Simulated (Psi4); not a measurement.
Psi4 was given this input:
```
memory 2 GB

molecule {
1 1
  F    -0.00000000   -0.00000000   -1.32970099
  Ge    0.00000000    0.00000000    0.37397840
}

set basis def2-svpd

energy('scf')
print_variables()
```

What does this run give for the number of basis functions, nuclear repulsion energy, total energy?


The number of basis functions comes out as 61 and the nuclear repulsion energy is 89.4552 Eh. The total energy is -2174.2067 Eh.
